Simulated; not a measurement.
Rn15+, configuration [Xe] 4f14 5d3 (the NIST ground configuration). All-electron calculation, Dirac Kohn-Sham, relativistic LDA (MacDonald-Vosko exchange, VWN5 correlation), spin-unpolarised, spherical densities, finite nucleus; open shells fill j = l - 1/2 first; Fermi nuclear charge, rms radius 5.6915 fm. Program: a radial shooting solver on a logarithmic mesh with Libxc functionals.

Radial electron density D(r) = 4 pi r^2 rho(r):

```
   r/bohr * D(r) (the largest magnitude, 161, reaches the edge; | marks zero)
0.0006681 |  *
0.0008769 |    *
 0.001151 |      *
 0.001499 |        *
 0.001967 |            *
 0.002582 |                 *
 0.003389 |                       *
 0.004449 |                              *
 0.005839 |                                    *
 0.007604 |                                         *
 0.009981 |                                           *
   0.0131 |                                         *
   0.0172 |                                      *
  0.02257 |                                      *
  0.02963 |                                            *
  0.03889 |                                                    *
  0.05063 |                                                      *
  0.06646 |                                               *
  0.08724 |                                            *
   0.1145 |                                                  *
   0.1503 |                                                 *
   0.1973 |                                  *
   0.2569 |                               *
   0.3372 |                                   *
   0.4426 |                         *
   0.5809 |            *
   0.7625 |        *
    1.001 |   *
    1.303 |*
    1.711 *
    2.245 *
```

D(r) has 4 maxima, at r = 0.0101, 0.0464, 0.129, 0.327 bohr, and minima at 0.0200, 0.0825, 0.233 bohr, inside which lie 2.05, 10.99, 30.18 electrons.

Time and hardware: the run behind this took 0.16 s (wall time) on one thread (processor not recorded).
